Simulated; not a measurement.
The numbers below are computed, except where a source is named.
Kinetic energies: the exact non-interacting value of the Kohn-Sham orbitals and orbital-free approximations, in hartree. Species: Cu+ [Ar] 3d10; Ar [Ar]; Sn4+ [Kr] 4d10; Cr+ [Ar] 3d5. Code: a radial shooting solver on a logarithmic mesh with Libxc functionals. Model: non-relativistic Kohn-Sham, PBE, spin-polarised, spherical densities, point nucleus. Every spin shell is full or empty, so the densities are truly spherical. Functionals are evaluated on that one density, not self-consistently.

| functional | Cu+ | Ar | Sn4+ | Cr+ |
|---|---|---|---|---|
| exact | 1638.82 | 526.733 | 6019.26 | 1043.10 |
| Thomas-Fermi | 1533.1 | 489.61 | 5700.9 | 973.16 |
| von Weizsacker | 818.50 | 307.82 | 2503.3 | 557.30 |
| TF + vW | 2351.6 | 797.43 | 8204.3 | 1530.5 |
| TF + vW/9 | 1624.0 | 523.81 | 5979.1 | 1035.1 |
| TF + vW/5 | 1696.8 | 551.17 | 6201.6 | 1084.6 |
| LC94 | 1636.5 | 527.59 | 6023.8 | 1042.9 |
| APBEK | 1638.0 | 528.24 | 6027.0 | 1044.0 |
| revAPBEK | 1642.0 | 529.99 | 6037.8 | 1046.9 |
| Pearson | 1616.7 | 519.26 | 5964.2 | 1028.9 |
| PG1 | 1946.0 | 650.37 | 6928.7 | 1258.5 |
| Ernzerhof | 1630.5 | 526.78 | 5996.0 | 1039.9 |

Run times: 4 timed runs behind this took 0.2 to 0.29 s of wall time each, on one thread (processor not recorded).
